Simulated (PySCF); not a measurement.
Input for PySCF:
```python
from pyscf import gto, scf, dft, solvent

mol = gto.Mole()
mol.atom = '''
    Si    1.715417   -0.013107    0.404503
    P    -0.010346   -0.326102   -0.964475
    Si   -1.707361    0.267032    0.346502
    H     2.914521   -0.384097   -0.342563
    H     1.801809    1.387874    0.824024
    H     1.594028   -0.849224    1.601304
    H    -1.776538   -0.591395    1.531629
    H    -2.923014    0.116402   -0.449166
    H    -1.568398    1.657024    0.787832
'''
mol.basis = '6-31+g*'
mol.charge = 0
mol.spin = 1
mol.verbose = 3
mol.build()

mf = dft.UKS(mol)
mf.xc = 'pbe0'
mf = mf.PCM()
mf.with_solvent.method = 'C-PCM'
mf.with_solvent.eps = 35.688
mf.kernel()
```

Problem. What dipole moment does PySCF with PBE0/6-31+G*, C-PCM(acetonitrile) give?

Solution. 1.51 D

Problem. What nuclear repulsion energy does PBE0/6-31+G*, C-PCM(acetonitrile) give?

Solution. 189.6481 Eh

Problem. Estimate the HOMO energy that PBE0/6-31+G*, C-PCM(acetonitrile) returns for this input.

Solution. -7.10 eV

Problem. Predict the Mulliken (on the basis functions themselves) charges in atom order from PBE0/6-31+G*, C-PCM(acetonitrile).

Solution. Si1 0.19, P2 -0.15, Si3 0.19, H4 -0.04, H5 -0.04, H6 -0.04, H7 -0.04, H8 -0.04, H9 -0.04

Problem. Estimate the number of basis functions that PBE0/6-31+G*, C-PCM(acetonitrile) returns for this input.

Solution. 78

These values belong to the state on which the SCF converged, which isn't shown to be the lowest.
